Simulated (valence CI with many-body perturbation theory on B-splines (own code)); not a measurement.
## Run record, Ts CIV

Calculated by valence CI with perturbative core correlation (CI+MBPT): four valence electrons over a frozen Dirac-Fock core [Ne], radial functions for each j: 6 s, 6 p, 5 d, 3 f, 1 g, with the one-electron correlation potential Σ1 (screened to all orders), the two-electron term Σ2, the three-electron term Σ3, Breit, model QED; selected single and double excitations, second order for the rest, scaled by the run's own slope (own B-spline code, finite nucleus).

Command, and the settings that its task file holds:

```sh
python run_cv.py task.json out
```

```
atom Ts  Z=117  mass_number=294  rms_radius_fm=6.1289
core [Ne]
valence 3s2 3p2
avg = 1
basis = S
breit = 1
cap = 10000
capref = 1200
cscale = 1
de = 0.0
dress = 0
eps = 2e-08
extrap = 1
h = 0.27
hh = 1
l2 = 3
lcore = 6
maxit = 60
n2 = 5
natural = 1
nlev = 21
nno = [3, 3, 3, 2, 1]
nroot = 26
nsp = [3, 3, 2, 1, 0]
pt2 = 1
qed = 1
rpa = 1
s1 = 1
s2 = -1
s3 = 1
screen = 1
tol = 2e-05
whole = 1
```

It took 22 s on 1 thread of Arm Neoverse N1, on a shared host.

Log. The first blocks belong to the next ion, which gives the ionisation energy. Fields: 2J, parity (1 odd), roots, reference size, generating configurations, candidates as configurations/state functions, variational space P, stored matrix elements, Davidson steps; e2 is the range of second-order energies in hartree. The first line gives the box (bohr), its intervals, the orbitals and the steps of their self-consistent field. Window is the range of levels sought, series limit the energy at which the first omitted orbital would enter, core excitation an estimate of the first excitation out of the core, left out the lowest levels not solved, and shifts from estimates the range by which levels moved from their first estimate, all in cm⁻¹.

```
rmax 0.8 intervals 51 orbitals 36 references ['3s2 3p2', '3s2 3p 3d', '3s 3p3', '3s2 3d2', '3s 3p2 3d'] scf 2 t 0.9
2J=1 par=1 roots 2 ref 41 generators 2 cand 650/936 P 586/869 nnz 0 it 0
2J=1 par=1 roots 2 ref 41 generators 2 cand 97/108 P 616/905 nnz 0 it 0
   second order: generators 5 cand 308/440 e2 -0.00000 -0.00000
reference levels 476, estimated 127, window 66143167 1/cm; series limit 126731883, core excitation 157631791
2J=0 par=0 roots 6 ref 32 generators 7 cand 1464/2542 P 2262/3544 nnz 1e+06 it 5
2J=0 par=0 roots 6 ref 32 generators 10 cand 1367/2450 P 2447/3892 nnz 1.2e+06 it 5
   second order: generators 16 cand 1387/2366 e2 -0.00001 -0.00000
2J=2 par=0 roots 7 ref 57 generators 5 cand 2297/10281 P 1171/3574 nnz 1.4e+06 it 4
2J=2 par=0 roots 7 ref 57 generators 5 cand 2015/9261 P 2522/9523 nnz 8.7e+06 it 6
   second order: generators 13 cand 1803/6454 e2 -0.00002 -0.00000
2J=4 par=0 roots 10 ref 76 generators 10 cand 3023/16519 P 1171/3601 nnz 1.4e+06 it 5
2J=4 par=0 roots 10 ref 76 generators 11 cand 2972/16912 P 2469/9997 nnz 9.6e+06 it 7
   second order: generators 22 cand 3081/16820 e2 -0.00006 -0.00001
2J=4 par=1 roots 7 ref 58 generators 8 cand 2803/13986 P 1138/3576 nnz 1.4e+06 it 4
2J=4 par=1 roots 7 ref 58 generators 10 cand 2955/16824 P 2540/9988 nnz 9e+06 it 5
   second order: generators 17 cand 1553/10412 e2 -0.00002 -0.00000
2J=2 par=1 roots 6 ref 53 generators 8 cand 2763/11651 P 1317/3569 nnz 1.3e+06 it 5
2J=2 par=1 roots 6 ref 53 generators 11 cand 2687/11630 P 2474/7849 nnz 5.4e+06 it 5
   second order: generators 16 cand 1530/7350 e2 -0.00002 -0.00000
2J=6 par=1 roots 4 ref 43 generators 7 cand 2924/16727 P 1141/3559 nnz 1.3e+06 it 4
2J=6 par=1 roots 4 ref 43 generators 9 cand 2841/17271 P 2540/9997 nnz 8.9e+06 it 5
   second order: generators 13 cand 1442/10833 e2 -0.00002 -0.00001
2J=6 par=0 roots 5 ref 52 generators 4 cand 2471/14945 P 952/3568 nnz 1.5e+06 it 5
2J=6 par=0 roots 5 ref 52 generators 4 cand 2220/13927 P 2079/9998 nnz 1e+07 it 6
   second order: generators 12 cand 2538/13373 e2 -0.00016 -0.00002
2J=0 par=1 roots 3 ref 21 generators 5 cand 1449/2461 P 2110/3205 nnz 8.4e+05 it 4
2J=0 par=1 roots 3 ref 21 generators 7 cand 1515/2735 P 2187/3320 nnz 8.9e+05 it 4
   second order: generators 9 cand 1438/2620 e2 -0.00000 -0.00000
2J=8 par=0 roots 2 ref 35 generators 3 cand 2032/12278 P 1133/3542 nnz 1.4e+06 it 4
2J=8 par=0 roots 2 ref 35 generators 4 cand 1973/12600 P 2149/9529 nnz 9.4e+06 it 5
   second order: generators 7 cand 1251/7363 e2 -0.00001 -0.00001
2J=8 par=1 roots 1 ref 23 generators 3 cand 1945/10404 P 948/3526 nnz 1.6e+06 it 4
2J=8 par=1 roots 1 ref 23 generators 3 cand 1693/9399 P 1276/4951 nnz 3.1e+06 it 4
   second order: generators 5 cand 1593/9403 e2 -0.00002 -0.00002
left out: unestimated 96505408, estimated 71318469, shifts from estimates 0 to 166
operators 0.9
```

The Davidson iterations converged. The settings are bad on purpose, so the numbers may not be properties of the ion.

No measured spectrum was set against this ion. As an estimate, large intervals hold to a few tenths of a per cent, small ones and those within an open d or f shell to about a per cent. The start configuration was taken from a lighter ion of the sequence.

```
Valence energy                            : -3307.549 hartree
Ionisation energy                         : 21950 eV
Reference configurations for the orbitals : 3s2 3p2, 3s2 3p 3d, 3s 3p3, 3s2 3d2, 3s 3p2 3d
Radial orbitals                           : 36
Box radius                                : 0.8105 bohr
Largest variational space                 : 9998
Lowest levels                             : (3s^2 3p1/2^2) J=0 0.00, (3s^2 3p1/2 3p3/2) J=1 284.08, (3s^2 3p1/2 3p3/2) J=2 285.01, (3s 3p1/2^2 3p3/2) J=2 308.41, (3s 3p1/2^2 3p3/2) J=1 311.50, (3s^2 3p1/2 3d3/2) J=2 313.03, (3s^2 3p1/2 3d3/2) J=1 320.35, (3s 3p1/2^2 3d3/2) J=1 338.17, (3s 3p1/2^2 3d3/2) J=2 339.29, (3s^2 3p1/2 3d5/2) J=2 364.73, (3s^2 3p1/2 3d5/2) J=3 365.13, (3s 3p1/2^2 3d5/2) J=3 389.15, (3s 3p1/2^2 3d5/2) J=2 391.31, (3s^2 3p3/2^2) J=2 570.74 Ry
```

Levels are named by their leading jj configuration (3d3/2^4 stands for four electrons in 3d with j = 3/2), which in mixed levels can hold well under half, so a name can repeat and another be missing.
